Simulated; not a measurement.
Z-matrix (Å, degrees):
```
C
H 1 1.0942
H 1 1.0942 2 111.06
Si 1 1.8821 2 113.35 3 -128.97
H 4 1.4972 1 112.02 2 -179.14
H 4 1.4972 5 111.43 1 -126.38
Si 1 1.8821 2 113.35 3 128.97
H 7 1.4972 1 112.02 2 53.07
H 7 1.4972 8 111.43 6 -87.74
```
Charge +1, spin multiplicity 2.

Level of theory: frozen-core CCSD(T)/cc-pVTZ // PBE-D3(BJ)/def2-TZVP. The geometry is that of the parent before the electron was removed.

```
Property                        Value
----------------------  -------------
HF energy               -618.92757 Ha
MP2 correlation energy    -0.38928 Ha
```

**Question.** Estimate the CCSD correlation energy, the (T) correction, the total energy and the T1 diagnostic.

**Answer.** 
| Item | Result |
|---|---|
| CCSD correlation energy | -0.43867 Ha |
| (T) correction | -0.01858 Ha |
| CCSD(T) total energy | -619.38482 Ha |
| T1 diagnostic | 0.023 |
